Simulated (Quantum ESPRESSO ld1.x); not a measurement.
The numbers below are computed, except where a source is named.
Input (ld1.x (Quantum ESPRESSO 7.5)):

```
 &input
    zed=87.0,
    iswitch=1,
    rel=0,
    dft='SLA-VWN',
    config='[Kr] 4d10 4f11',
    prefix='ld1',
    max_out_wfc=37,
    file_charge='ld1.rho',
 /
```

It prints (banner and zero overlaps left out):

```
     Program LD1 v.7.5 starts

     --------------------------- All-electron run ----------------------------

     atomic number is 87.00
     dft =SLA-VWN   lsd =0 sic =0 latt =0  beta=0.20 tr2=1.0E-14
     Exchange-correlation= SLA-VWN
                           (   1   2   0   0   0   0   0)
     mesh =2009 r(mesh) =  99.29467 a.u. xmin = -7.00 dx = 0.00800
     1 Ry =  13.60569312 eV

     n l     nl                  e(Ry)          e(Ha)          e(eV)
     1 0     1S 1( 2.00)     -6634.7579     -3317.3790    -90270.4805
     2 0     2S 1( 2.00)     -1190.9605      -595.4802    -16203.8431
     2 1     2P 1( 6.00)     -1152.4722      -576.2361    -15680.1825
     3 0     3S 1( 2.00)      -342.0189      -171.0094     -4653.4036
     3 1     3P 1( 6.00)      -323.4392      -161.7196     -4400.6139
     4 0     4S 1( 2.00)      -127.9123       -63.9562     -1740.3356
     4 1     4P 1( 6.00)      -119.4753       -59.7377     -1625.5447
     3 2     3D 1(10.00)      -288.6952      -144.3476     -3927.8989
     4 2     4D 1(10.00)      -103.8448       -51.9224     -1412.8804
     4 3     4F 1(11.00)       -82.5972       -41.2986     -1123.7915

     final scf error:  5.3E-15 reached in  24 iterations

     Etot =  -44097.000857 Ry,  -22048.500428 Ha, -599970.261299 eV

     Ekin =   44086.457307 Ry,   22043.228654 Ha,  599826.809005 eV
     Encl = -100809.267305 Ry,  -50404.633653 Ha,-1371579.954908 eV
     Eh   =   13330.942777 Ry,    6665.471389 Ha,  181376.716465 eV
     Exc  =    -705.133636 Ry,    -352.566818 Ha,   -9593.831861 eV

     normalization and overlap integrals

     s(1S/1S) =  1.000000  <r> =   0.0174  <r2> =    0.0004  r(max) =   0.0116
     s(2S/2S) =  1.000000  <r> =   0.0730  <r2> =    0.0062  r(max) =   0.0627
     s(2P/2P) =  1.000000  <r> =   0.0615  <r2> =    0.0046  r(max) =   0.0485
     s(3S/3S) =  1.000000  <r> =   0.1822  <r2> =    0.0378  r(max) =   0.1703
     s(3P/3P) =  1.000000  <r> =   0.1729  <r2> =    0.0345  r(max) =   0.1585
     s(4S/4S) =  1.000000  <r> =   0.3846  <r2> =    0.1660  r(max) =   0.3701
     s(4P/4P) =  1.000000  <r> =   0.3836  <r2> =    0.1663  r(max) =   0.3643
     s(3D/3D) =  1.000000  <r> =   0.1502  <r2> =    0.0263  r(max) =   0.1247
     s(4D/4D) =  1.000000  <r> =   0.3783  <r2> =    0.1637  r(max) =   0.3528
     s(4F/4F) =  1.000000  <r> =   0.3599  <r2> =    0.1493  r(max) =   0.2982

     ------------------------ End of All-electron run ------------------------
```

Run on one thread of a shared host, so times are rough (Intel(R) Xeon(R) Processor @ 2.60GHz): 0.34 s of CPU time, 1.2 s wall, 24 iterations on 2009 mesh points.
